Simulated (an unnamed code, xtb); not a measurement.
One start relaxed at several levels (xtb for GFN2-xTB, else the unnamed code in def2-TZVP; the unnamed code runs restricted): CH9NSi2 (intended: SMILES C[SiH2][SiH2]N), H13 moved onto C1.

```xyz
13

C     -1.1333     0.9308    -0.6914
Si     0.6658     0.4555    -0.5521
Si     0.9100    -1.0274     1.0989
N     -0.0831    -2.4735     0.7499
H     -1.2572     1.6724    -1.5069
H     -1.4736     1.3739     0.2670
H     -1.7376     0.0282    -0.9169
H      1.1138    -0.1430    -1.8180
H      1.4685     1.6519    -0.2592
H      0.4695    -0.4231     2.3650
H      2.3242    -1.4159     1.2030
H     -1.0796    -2.1605     0.7460
H     -0.1874     1.5305    -0.6852
```
Charge 0, spin multiplicity 1.

Bonds are judged by distance (1.2 times the sum of covalent radii, 1.32 for bridging hydrogen, 1.5 where pieces are held stiffly; atoms across a flat four-ring of two O, N, S or halogen bridges, and doubly bridged s-block atoms, are not joined).

| level | first stationary point | lowering from it (kcal/mol) | final structure | point group | C–Si bonds (Å) | N–Si bonds (Å) | Si–Si bonds (Å) | lowest mode (cm⁻¹) | rough cost (core-s, shared machine) |
|---|---|---|---|---|---|---|---|---|---|
| GFN2-xTB | very flat minimum (lowest mode 13 cm⁻¹; its symmetry is not resolved) | 0.0 | complex of H5NSi2 + CH4 (closest contact H···H 2.6 Å), C.N1[SiH2][SiH2]1 | C1 | - | 1.742 to 1.745 | 2.278 | 13 | - |
| PBE | minimum | 0.0 | the intended structure (H13 stays on C1, H7 moves from C1 to N4) | C1 | 1.894 | 1.746 | 2.354 | 43 | 400 |
| PBE0 | minimum | 0.0 | the intended structure (H13 stays on C1, H7 moves from C1 to N4) | C1 | 1.882 | 1.729 | 2.345 | 43 | 700 |

GFN2-xTB: Another start of this set ends 18.4 kcal/mol lower at this level (the intended structure, SMILES C[SiH2][SiH2]N; C1).
GFN2-xTB: Distances between the pieces and their soft modes are only loosely converged.
